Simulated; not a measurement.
Species: No LXXXVIII. Configuration: [Ne] 3s2 3p3 (the NIST ground configuration). Calculated with a radial shooting solver on a logarithmic mesh with Libxc functionals: Dirac Kohn-Sham, LB94 model potential, spin-unpolarised, spherical densities, finite nucleus; open shells fill j = l - 1/2 first; Fermi nuclear charge, rms radius 5.9 fm (estimated from 0.836 A^(1/3) + 0.57 fm).

Normalised radial functions P(r) = r R(r) (large component), r in bohr:

```
   r/bohr * 2p1/2, o 2p3/2, + 3d3/2 (the largest magnitude, 4.65, reaches the edge; | marks zero, & curves that meet)
0.0009349 &   *
  0.00116 &    *
  0.00144 +o    *
 0.001773 +o     *
   0.0022 + o     *
 0.002731 + o       *
 0.003389 +  o        *
 0.004173 +   o          *
 0.005179 +     o           *
 0.006428 +        o            *
 0.007914 |+          o             *
 0.009822 |+               o              *
  0.01219 | +                   o               *
  0.01513 |  +                        o               *
  0.01863 |    +                             o             *
  0.02312 |      +                                  o          *
  0.02869 |          +                                    o      *
  0.03561 |              +                                   o *
  0.04384 |                    +                          * o
  0.05441 |                           +         *      o
  0.06753 |                          *     +  o
  0.08382 |               *        o           +
   0.1032 |       *     o                     +
   0.1281 |  *   o                       +
    0.159 |*o                   +
   0.1957 *o           +
   0.2429 &     +
   0.3015 & +
   0.3741 &
```

2p1/2: eigenvalue -36986 eV, 0 radial nodes, <r> = 0.0376 bohr, 90 % of the charge inside 0.0646 bohr. 2p3/2: eigenvalue -30333 eV, 0 radial nodes, <r> = 0.0490 bohr, 90 % of the charge inside 0.0795 bohr. 3d3/2 (empty): eigenvalue -12645.5 eV, 0 radial nodes, <r> = 0.107 bohr, 90 % of the charge inside 0.164 bohr.

Time and hardware: the run behind this took 0.09 s on one thread (processor not recorded).
